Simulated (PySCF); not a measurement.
What settings do to a single point of [Lu(C6H6)2]3+

The sound run of [Lu(C6H6)2]3+ (singlet in the valence; each metal's 4f electrons, 14 of them, lie in its core potential, out of spins and levels) uses PySCF 2.14.0, RKS PBE, Lu lcecp-1-SVP with ECP60, C def2-SVP, H def2-SVP; non-relativistic Hamiltonian with scalar-relativistic core potentials where named; density fitting; no spin-orbit coupling, grid (50, 194), threshold 1e-8 Eh and 55 cycles, at the relaxed geometry:

```xyz
25

Lu   -0.4903   -0.2162    0.0001
C     1.4404    0.3825    1.7937
C     0.4613    1.4052    1.9395
C    -0.8583    1.0715    2.3510
C    -1.2017   -0.2846    2.6122
C    -0.2229   -1.3066    2.4648
C     1.0975   -0.9731    2.0533
H     2.4796    0.6468    1.5283
H     0.7381    2.4636    1.7832
H    -1.6078    1.8702    2.5057
H    -2.2167   -0.5384    2.9717
H    -0.4783   -2.3553    2.7075
H     1.8679   -1.7628    1.9818
C     1.4480   -0.3268   -1.8741
C     0.5036   -1.3155   -2.2632
C    -0.8291   -0.9379   -2.5900
C    -1.2155    0.4297   -2.5299
C    -0.2699    1.4197   -2.1419
C     1.0612    1.0420   -1.8151
H     2.4945   -0.6160   -1.6690
H     0.8142   -2.3733   -2.3512
H    -1.5523   -1.7023   -2.9317
H    -2.2395    0.7283   -2.8237
H    -0.5596    2.4868   -2.1374
H     1.8077    1.8172   -1.5658
```

There Lu1 has a Mulliken charge of 1.05 e and the dipole about the centre of mass is 0.50 D. Each run below changes one thing and starts from free metal ions and neutral atoms unless it says otherwise; with 55 cycles, smearing, a level shift and second-order steps follow where DIIS fails, and their cycles count. Energy shifts count from the sound run. On f atoms grids over 110 angular points are at least (60, 302).

| change | outcome | cycles | energy shift (eV) | largest force component (eV/Å) | charge on Lu1 (e) | dipole about the centre of mass (D) |
| --- | --- | --- | --- | --- | --- | --- |
| all coordinates × 1.12 | converged | 12 | 9.29 | 2.98 | 1.10 | 0.62 |
| grid (99, 590) | converged | 11 | -0.0006 | 0.01 | 1.05 | 0.50 |
| start from the bare core Hamiltonian, limit 60 cycles | converged | 18 | 0.0000 | 0.00 | 1.05 | 0.50 |
| threshold 1e-05 | converged | 8 | 0.0000 | 0.01 | 1.05 | 0.50 |

Task: How does the run with this change end: charge changed by +1, spin kept, limit 85 cycles?

Result: outcome refused.

Forces carry noise of the integration grid, about 0.01 to 0.03 eV/Å.

No frequency check is given that shows the relaxed geometry to be a minimum, and it was reached by following one of several unstable modes of a saddle point. An lcecp potential fixes the number of 4f electrons, so in runs with it no electron can move into or out of that shell.

Time and hardware: 6 of the runs behind this (PySCF; inputs of 25 atoms) took 19 s to 7.4 min of wall time each (median 31 s), on 8 threads of Arm Neoverse V2. The hosts were shared with other jobs.
